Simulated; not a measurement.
Starting geometry of a relaxation: AlGaBr2, start arrangement: trans-bent.

```xyz
4

Al    -0.0022     0.0000    -1.2162
Ga    -0.0022     0.0000     1.2137
Br    -2.0989     0.0000    -2.4212
Br     2.1032     0.0000     2.4238
```
Charge 0, spin multiplicity 1.

Task: Where does a relaxation with B3LYP (VWN5)-D3(BJ)/def2-TZVP, restricted take it?

Result: After 9 energy evaluations the energy has fallen by 12.6 kcal/mol and it ends as a complex of AlBr + BrGa (closest contact Al1···Ga2 3.2 Å). Against the start: No longer counted as bonds: Al1–Ga2 (2.43 → 3.23 Å). The end point (Cs): very flat minimum (lowest mode 6i cm⁻¹; its symmetry is not resolved).

Final geometry:
```xyz
4

Al     0.0048     0.0000    -1.5835
Ga    -0.0683     0.0000     1.6485
Br    -2.1238     0.0000    -2.5152
Br     2.1871     0.0000     2.4504
```

Another start of this set ends 9.30 kcal/mol lower at this level ([Al]1<-[Br][Ga]<-[Br]1; C2v). Bonds are judged by distance (1.2 times the sum of covalent radii, 1.32 for bridging hydrogen, 1.5 where pieces are held stiffly; atoms across a flat four-ring of two O, N, S or halogen bridges, and doubly bridged s-block atoms, are not joined).
